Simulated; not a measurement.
Program: an electronic-structure code.

Input file:

```yaml
crystal:
  periodic: [false, false, false]
  atoms:
    - { symbol: F, position_ang: [-1.001722, -2.250741, 0.212025] }
    - { symbol: B, position_ang: [-0.443592, -1.059559, 0.111002] }
    - { symbol: "N", position_ang: [0.61978, -0.374779, 0.618312] }
    - { symbol: Ge, position_ang: [-0.294266, 0.809762, -0.597528] }
    - { symbol: H, position_ang: [1.396161, -0.489379, 1.260405] }
    - { symbol: H, position_ang: [-0.825772, 2.065039, 0.121804] }
    - { symbol: H, position_ang: [0.610711, 1.231556, -1.771721] }
magnetization:
  spin_polarized: true
  initial_magnetization: 1
basis:
  gaussian: { orbitals: def2-SVP }
hamiltonian:
  xc: pbe0
neb:
  order_check: false
  images: 5
  f_tol: 0.05
  max_iterations: 8
  optimiser: fire
  climbing: immediate
  final_atoms:
    - { symbol: F, position_ang: [-0.25137317, -1.71959503, -0.21326102] }
    - { symbol: B, position_ang: [-0.22462669, -0.37936259, -0.05329163] }
    - { symbol: "N", position_ang: [0.32096669, 0.11225902, 1.13456314] }
    - { symbol: Ge, position_ang: [-1.10398739, 0.74830202, -1.63088882] }
    - { symbol: H, position_ang: [0.71818107, -0.50806098, 1.8325674] }
    - { symbol: H, position_ang: [0.37053897, 1.09114004, 1.37687022] }
    - { symbol: H, position_ang: [0.23160052, 0.58721653, -2.49226028] }
  initial_path:
    images:
      - { positions_ang: [[-1.001722, -2.250741, 0.212025], [-0.443592, -1.059559, 0.111002], [0.61978, -0.374779, 0.618312], [-0.294266, 0.809762, -0.597528], [1.396161, -0.489379, 1.260405], [-0.825772, 2.065039, 0.121804], [0.610711, 1.231556, -1.771721]] }
      - { positions_ang: [[-0.99562286, -2.28210841, 0.20087313], [-0.49548498, -1.01736013, 0.14116829], [0.48719976, -0.19504352, 0.68219585], [-0.26743245, 0.85509794, -0.63838599], [1.34853369, -0.36998932, 1.0691113], [-0.72462221, 1.78302392, 0.2591723], [0.70872907, 1.15827851, -1.75983588]] }
      - { positions_ang: [[-0.98952373, -2.31347582, 0.18972125], [-0.54737797, -0.97516125, 0.17133458], [0.35461951, -0.01530803, 0.74607969], [-0.24059891, 0.90043387, -0.67924398], [1.30090638, -0.25059964, 0.8778176], [-0.62347242, 1.50100885, 0.3965406], [0.80674713, 1.08500103, -1.74795075]] }
      - { positions_ang: [[-0.98342459, -2.34484323, 0.17856938], [-0.59927095, -0.93296238, 0.20150087], [0.22203927, 0.16442745, 0.80996354], [-0.21376536, 0.94576981, -0.72010197], [1.25327907, -0.13120995, 0.6865239], [-0.52232263, 1.21899377, 0.5339089], [0.9047652, 1.01172354, -1.73606563]] }
      - { positions_ang: [[-0.73940745, -2.13642717, 0.04795925], [-0.47438953, -0.74842912, 0.11657004], [0.25501507, 0.14703797, 0.91816341], [-0.51050604, 0.87994721, -1.02369759], [1.07491307, -0.25682696, 1.0685384], [-0.2247021, 1.17637586, 0.81489601], [0.68037697, 0.8702212, -1.98813051]] }
      - { positions_ang: [[-0.49539031, -1.9280111, -0.08265089], [-0.34950811, -0.56389586, 0.0316392], [0.28799088, 0.12964849, 1.02636328], [-0.80724672, 0.81412462, -1.3272932], [0.89654707, -0.38244397, 1.4505529], [0.07291844, 1.13375795, 1.09588311], [0.45598874, 0.72871886, -2.2401954]] }
      - { positions_ang: [[-0.25137317, -1.71959503, -0.21326102], [-0.22462669, -0.37936259, -0.05329163], [0.32096669, 0.11225902, 1.13456314], [-1.10398739, 0.74830202, -1.63088882], [0.71818107, -0.50806098, 1.8325674], [0.37053897, 1.09114004, 1.37687022], [0.23160052, 0.58721653, -2.49226028]] }
```

Launched with:

```bash
$ dft run input.yaml --threads 2 --pin off --max-ram 3072MiB --backend cpu --events-out ev --progress --plain --runs-dir out
```

**Question.** What does the program answer?

**Answer.** The program refused the input.

```
Error: a molecule whose nuclei and cores have a total charge of 56 cannot have a net charge of 0 together with 1 unpaired electrons
```

Time and hardware: the PBE0/def2-SVP path search behind this (7 atoms in its input) lasted 0.02 s of wall time on 2 threads of AMD EPYC 9R45 (Zen 5), with a peak memory of 0.051 GiB. The host was shared, and the program was a development build.
